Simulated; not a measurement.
Results of a calculation; reference values are marked as such.
Exchange energies: the exact (Fock) value of the Kohn-Sham orbitals and density-functional approximations, as 100 (|E| - |E exact|)/|E exact|, negative where the magnitude is too small. Species: Fr4+ [Hg] 6p3; Tc2+ [Kr] 4d5; Mn+ [Ar] 3d5 4s1. Level of theory: non-relativistic Kohn-Sham, exchange-only PBE, spin-polarised, spherical densities, point nucleus (a radial shooting solver on a logarithmic mesh with Libxc functionals). Every spin shell is full or empty, so the densities are truly spherical. Functionals are evaluated on that one density, not self-consistently.

functional           Fr4+      Tc2+       Mn+
exact (hartree)  -393.230  -123.996  -50.7464
LDA                 -3.71     -5.19     -6.43
PW91                0.00     -0.02     +0.16
PW86                -0.46     -0.12     +0.46
OPTX                +1.95     +1.06     +0.63
AM05                -3.52     -4.80     -5.76
SOGGA               -1.79     -2.42     -2.80
B86b                -0.05     0.00     +0.27
G96                 +0.43     +0.32     +0.41
EV93                -0.57     -0.19     +0.66
APBE                +0.19     +0.33     +0.70
MS2                 -0.70     -0.53     -0.03
Tao-Mo              -0.87     -0.77     -0.26
TASK                -1.78     -2.32     -2.65

Timing: 3 timed runs behind this took 0.13 to 0.24 s of wall time each, on one thread (processor not recorded).
